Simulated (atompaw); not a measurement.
**PBE PAW (atompaw) dataset for astatine (At), scalar-relativistic all-electron reference.**

atompaw 4.2.0.5 was run on this input:

```
At 85
GGA-PBE scalarrelativistic loggrid 2001 logderivrange -6 5 276
6 6 5 4 0 0
6 1 4
0 0 0
c
c
c
c
c
v
c
c
c
c
v
c
c
v
c
2
2.35 2.00 1.80 1.35
y
-0.8
n
y
0.5
n
y
-0.3
n
custom rrkj vanderbiltortho besselshape
3 0 ultrasoft
2.35
1.85
2.35
2.35
1.90
2.35
PWSCFOUT
UPFDX 0.0125d0 UPFXMIN -7.d0 UPFZMESH 85.d0
END
```

Command:

```bash
atompaw < At.input > At.log
```

Output (summary file):

```
[... start of the log left out ...]
   Valence                  :     -983.61328905753180

 PAW parameters:
       lmax =            2
         rc =    2.3534343780879672
        irc =         1490
   rc_shape =    2.0080417190900910
    rc_vloc =    1.8105835307042952
    rc_core =    1.3550200336242542
   Vloc: Non norm-conserving form with l= 3;e=   0.0000E+00
   Projector type: RRKJ pseudization + Vanderbilt ortho.
   Bessel compensation charge shape zeroed at   2.0080E+00

 Number of basis functions     6
 No.   n  nodes  l      Energy         Cp coeff         Occ
  1    6    5    0   -0.2048204E+01  0.1281236E+02  0.2000000E+01
  2  999    6    0   -0.8000000E+00  0.1093742E+00  0.0000000E+00
  3    6    4    1   -0.1063353E+01  0.4524148E+02  0.4000000E+01
  4  999    5    1    0.5000000E+00  0.2359263E+01  0.0000000E+00
  5    5    2    2   -0.3570851E+01 -0.6859971E+01  0.1000000E+02
  6  999    3    2   -0.3000000E+00  0.7484208E+01  0.0000000E+00

 Eigenvalues of overlap operator (in the basis of projectors):
    1       -3.18737454E-05
    2        7.44850387E-02
    3        9.27973645E-01
    4        4.54679611E+01
    5        1.09193024E+03
    6        4.00504909E+04

The overlap operator has at least one negative eigenvalue!
It might be not positive definite...
Program is stopping.
This probably means that your projectors are too similar
or that your PAW basis is incomplete.
Advice: try to change your input parameters (f.i. : reference energies).
```

The run stopped because the overlap operator built from these waves and projectors is not positive definite.

The run took about 11 s on one core of a shared server CPU.
